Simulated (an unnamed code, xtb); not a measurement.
## Isomers of C5H7NSi in order of energy

3 gas-phase structures of C5H7NSi, from a drawn sample of its isomers (lower ones may exist). Each was relaxed with GFN2-xTB:

A. `[SiH3]c1ccncc1`, a singlet
B. `[SiH3]c1ccccn1`, a singlet
C. `[SiH3]c1cccnc1`, a singlet

Task: Which do you expect lowest at r2SCAN-D4/def2-SVP//GFN2-xTB, and how would the others follow?

Result: Calculated order at r2SCAN-D4/def2-SVP//GFN2-xTB: C (0.0), A (0.6), B (1.1) kcal/mol. Less than 1 kcal/mol parts C and A; A and B, so the order within those pairs means little.

Energies above the lowest of each column, in kcal/mol; the last columns are at r2SCAN-D4/def2-SVP geometries:

| structure | GFN2-xTB | HF/STO-3G | r2SCAN-D4/def2-SVP//GFN2-xTB | r2SCAN-D4/def2-SVP | CCSD(T)/def2-SVP + ΔMP2/def2-TZVPP |
| --- | --- | --- | --- | --- | --- |
| C | 0.0 | 0.0 | 0.0 | 0.0 | 0.0 |
| A | 0.5 | 0.3 | 0.6 | 0.6 | 0.6 |
| B | 1.0 | 0.5 | 1.1 | 1.2 | 1.5 |

Every level run on C puts it lowest or level with the lowest. A keeps a small imaginary mode. B keeps a small imaginary mode. ΔMP2 is the change of the MP2 energy from the smaller to the larger basis.

Programs: unnamed code, xtb 6.7.1.

Wall times with 14 atoms in the input: unnamed code (15 runs), 1.4 s to 3.7 min each. They ran on 2 threads of Intel Xeon at 2.5 GHz (Skylake/Cascade Lake). The hosts were shared with other jobs. The unnamed code was a development build.
